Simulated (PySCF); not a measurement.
C2H9AlOSi, singlet, at a GFN2-xTB geometry (such geometries of metal compounds can be far from the true shape); PBE/6-31G, IEF-PCM(n-hexane) (PySCF).

Here is a job for PySCF.
```python
from pyscf import gto, scf, dft, solvent

mol = gto.M(
    atom='''
Al    0.17353562    0.80318835    0.52525980
C     1.73236803    1.89842634   -0.06453275
H     2.66410766    1.32706880   -0.01074402
H     1.87075494    2.80145181    0.53304800
H     1.62685401    2.21034936   -1.10814808
C    -1.07452947    1.13168095    2.04567561
H    -1.05816645    0.30318028    2.76034418
H    -2.10951374    1.21472372    1.70009818
H    -0.84256619    2.04322756    2.59967787
O    -0.13011536   -0.58757114   -0.38184903
Si   -0.41679462   -1.92645875   -1.26057812
H    -1.60304102   -2.57515410   -0.69869831
H     0.76773091   -2.77975071   -1.14602946
H    -0.64310699   -1.49619721   -2.64189698
''',
    basis='6-31g',
    verbose=4,
)

mf = dft.RKS(mol)
mf.xc = 'pbe'
mf = mf.PCM()
mf.with_solvent.method = 'IEF-PCM'
mf.with_solvent.eps = 1.8819
mf.kernel()
```

What the program printed (banner, timings and long lists left out):

```
PySCF version 2.14.0

[INPUT] verbose = 4
[INPUT] num. atoms = 14
[INPUT] num. electrons = 56
[INPUT] charge = 0
[INPUT] spin (= nelec alpha-beta = 2S) = 0
[INPUT] symmetry False subgroup None
[INPUT] Mole.unit = angstrom
[INPUT] Symbol           X                Y                Z      unit          X                Y                Z       unit  Magmom
[INPUT]  1 Al     0.173535620000   0.803188350000   0.525259800000 AA    0.327934794657   1.517806007941   0.992597166244 Bohr   0.0
[INPUT]  2 C      1.732368030000   1.898426340000  -0.064532750000 AA    3.273701123652   3.587505850260  -0.121949223565 Bohr   0.0
[INPUT]  3 H      2.664107660000   1.327068800000  -0.010744020000 AA    5.034433843756   2.507796580455  -0.020303255277 Bohr   0.0
[INPUT]  4 H      1.870754940000   2.801451810000   0.533048000000 AA    3.535214482777   5.293976672067   1.007314731247 Bohr   0.0
[INPUT]  5 H      1.626854010000   2.210349360000  -1.108148080000 AA    3.074308523550   4.176954930008  -2.094096376663 Bohr   0.0
[INPUT]  6 C     -1.074529470000   1.131680950000   2.045675610000 AA   -2.030566411074   2.138567055888   3.865766642603 Bohr   0.0
[INPUT]  7 H     -1.058166450000   0.303180280000   2.760344180000 AA   -1.999644784703   0.572927695569   5.216294509737 Bohr   0.0
[INPUT]  8 H     -2.109513740000   1.214723720000   1.700098180000 AA   -3.986403224607   2.295495147813   3.212719945072 Bohr   0.0
[INPUT]  9 H     -0.842566190000   2.043227560000   2.599677870000 AA   -1.592219340918   3.861140498563   4.912679186393 Bohr   0.0
[INPUT] 10 O     -0.130115360000  -0.587571140000  -0.381849030000 AA   -0.245882394999  -1.110348533298  -0.721590087631 Bohr   0.0
[INPUT] 11 Si    -0.416794620000  -1.926458750000  -1.260578120000 AA   -0.787627681992  -3.640479427772  -2.382147405419 Bohr   0.0
[INPUT] 12 H     -1.603041020000  -2.575154100000  -0.698698310000 AA   -3.029308494243  -4.866335977551  -1.320348449596 Bohr   0.0
[INPUT] 13 H      0.767730910000  -2.779750710000  -1.146029460000 AA    1.450801157263  -5.252967536465  -2.165681810083 Bohr   0.0
[INPUT] 14 H     -0.643106990000  -1.496197210000  -2.641896980000 AA   -1.215296079893  -2.827402955238  -4.992461741516 Bohr   0.0

nuclear repulsion = 269.112061728754
number of shells = 47
number of NR pGTOs = 194
number of NR cGTOs = 71
basis = 6-31g
ecp = {}

******** <class 'pyscf.solvent._attach_solvent.PCMRKS'> ********
method = PCMRKS
initial guess = minao
damping factor = 0
level_shift factor = 0
DIIS = <class 'pyscf.scf.diis.CDIIS'>
diis_start_cycle = 1
diis_space = 8
diis_damp = 0
SCF conv_tol = 1e-09
SCF conv_tol_grad = None
SCF max_cycles = 50
direct_scf = True
direct_scf_tol = 1e-13
XC library pyscf.dft.libxc version 7.1.2
    S. Lehtola, C. Steigemann, M. J. T. Oliveira, and M. A. L. Marques,  SoftwareX 7, 1–5 (2018)
XC functionals = pbe
    J. P. Perdew, K. Burke, and M. Ernzerhof,  Phys. Rev. Lett. 77, 3865 (1996)
    J. P. Perdew, K. Burke, and M. Ernzerhof,  Phys. Rev. Lett. 78, 1396 (1997)
    J. P. Perdew, K. Burke, and M. Ernzerhof,  Phys. Rev. Lett. 77, 3865 (1996)
    J. P. Perdew, K. Burke, and M. Ernzerhof,  Phys. Rev. Lett. 78, 1396 (1997)
radial grids:
    Treutler-Ahlrichs [JCP 102, 346 (1995); DOI:10.1063/1.469408] (M4) radial grids

becke partition: Becke, JCP 88, 2547 (1988); DOI:10.1063/1.454033
pruning grids: <function nwchem_prune>
grids dens level: 3
symmetrized grids: False
atomic radii adjust function: <function treutler_atomic_radii_adjust>
small_rho_cutoff = 0
******** <class 'pyscf.solvent.pcm.PCM'> (In testing) ********

WARN: PCM is an experimental feature. It is still in testing.
Features and APIs may be changed in the future.

lebedev_order = 29 (302 grids per sphere)
eps = 1.8819
frozen = False
Set gradient conv threshold to 3.16228e-05
Initial guess from minao.
tot grids = 168952
PCM E_diel = -0.000307402818416115
Solvent Energy = -0.000307402818416115
init E= -688.225351017015
  HOMO = -0.325742288065762  LUMO = -0.0643832287580076  gap/eV = 7.11194
PCM E_diel = -0.00270644008620185
Solvent Energy = -0.00270644008620185
cycle= 1 E= -687.96040903733  delta_E= 0.265  |g|= 1.13  |ddm|= 3.21
  HOMO = -0.0280531834048585  LUMO = 0.0328599915074751  gap/eV = 1.65753
PCM E_diel = -0.0102757260266002
Solvent Energy = -0.0102757260266002
cycle= 2 E= -686.285813641449  delta_E= 1.67  |g|= 2.79  |ddm|= 3.68
  HOMO = -0.191844323282028  LUMO = -0.0294759490308483  gap/eV = 4.41827
PCM E_diel = -0.00184686996427796
Solvent Energy = -0.00184686996427796
cycle= 3 E= -688.170234980437  delta_E= -1.88  |g|= 0.518  |ddm|= 3.23
  HOMO = -0.224733877434885  LUMO = -0.0267118309901675  gap/eV = 5.38845
PCM E_diel = -0.00138615434018381
Solvent Energy = -0.00138615434018381
cycle= 4 E= -688.235630685557  delta_E= -0.0654  |g|= 0.165  |ddm|= 0.638
  HOMO = -0.211691333751113  LUMO = -0.0229716167115808  gap/eV = 5.13533
PCM E_diel = -0.00124050491342764
Solvent Energy = -0.00124050491342764
cycle= 5 E= -688.242352961913  delta_E= -0.00672  |g|= 0.024  |ddm|= 0.149
  HOMO = -0.213959027715901  LUMO = -0.0248361500695202  gap/eV = 5.14630
PCM E_diel = -0.00124930417824833
Solvent Energy = -0.00124930417824833
cycle= 6 E= -688.24256473877  delta_E= -0.000212  |g|= 0.00553  |ddm|= 0.0436
  HOMO = -0.213921694242981  LUMO = -0.0247931232125811  gap/eV = 5.14645
PCM E_diel = -0.00125278315855674
Solvent Energy = -0.00125278315855674
cycle= 7 E= -688.242573072547  delta_E= -8.33e-06  |g|= 0.000941  |ddm|= 0.00721
  HOMO = -0.213930205460741  LUMO = -0.0247476868327574  gap/eV = 5.14792
PCM E_diel = -0.00125429515735298
Solvent Energy = -0.00125429515735298
cycle= 8 E= -688.24257328685  delta_E= -2.14e-07  |g|= 0.000207  |ddm|= 0.00118
  HOMO = -0.213951967499688  LUMO = -0.0247691200675488  gap/eV = 5.14793
PCM E_diel = -0.00125407236305259
Solvent Energy = -0.00125407236305259
cycle= 9 E= -688.24257329758  delta_E= -1.07e-08  |g|= 5.33e-05  |ddm|= 0.000288
  HOMO = -0.213955216181787  LUMO = -0.0247705945561285  gap/eV = 5.14798
PCM E_diel = -0.00125410988936829
Solvent Energy = -0.00125410988936829
cycle= 10 E= -688.242573297766  delta_E= -1.87e-10  |g|= 4.28e-05  |ddm|= 8.75e-05
  HOMO = -0.213954166594433  LUMO = -0.0247693502212156  gap/eV = 5.14798
PCM E_diel = -0.00125413600978832
Solvent Energy = -0.00125413600978832
cycle= 11 E= -688.242573298303  delta_E= -5.36e-10  |g|= 2.48e-06  |ddm|= 4.7e-05
  HOMO = -0.21395410858097  LUMO = -0.0247695073765142  gap/eV = 5.14798
PCM E_diel = -0.00125412800573174
Solvent Energy = -0.00125412800573174
Extra cycle  E= -688.242573298296  delta_E= 6.48e-12  |g|= 3.21e-06  |ddm|= 7.46e-06
converged SCF energy = -688.242573298296
```
